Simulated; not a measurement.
All-electron atom: Lv in [Rn] 5f14 6d9.75 7s2 7p4.25 (fractional occupations, a model configuration). All-electron calculation, Dirac Kohn-Sham, exchange-only B88, spin-unpolarised, spherical densities, point nucleus; open shells are shared between the two j in proportion to 2j + 1. Program: a radial shooting solver on a logarithmic mesh with Libxc functionals.

Spin-orbit splittings of the eigenvalues, e(l+1/2) - e(l-1/2), with zeta = 2 splitting/(2l+1) and mean radii in bohr:

shell,occ.,splitting (eV),zeta (eV),<r> j=l-1/2,<r> j=l+1/2
2p,6,13450,8969,0.02852,0.04282
3p,6,3279,2186,0.09169,0.1172
3d,10,526.0,210.4,0.09966,0.1064
4p,6,945.7,630.4,0.2092,0.2553
4d,10,144.3,57.73,0.2463,0.2580
4f,14,42.96,12.27,0.2369,0.2424
5p,6,278.0,185.4,0.4263,0.5148
5d,10,37.75,15.10,0.5399,0.5649
5f,14,8.514,2.433,0.6351,0.6499
6p,6,63.57,42.38,0.8886,1.108
6d,9.75,5.595,2.238,1.359,1.452
7p,4.25,6.533,4.355,2.331,3.402

Run time: the calculation behind this took 0.3 s of wall time on one thread (processor not recorded).
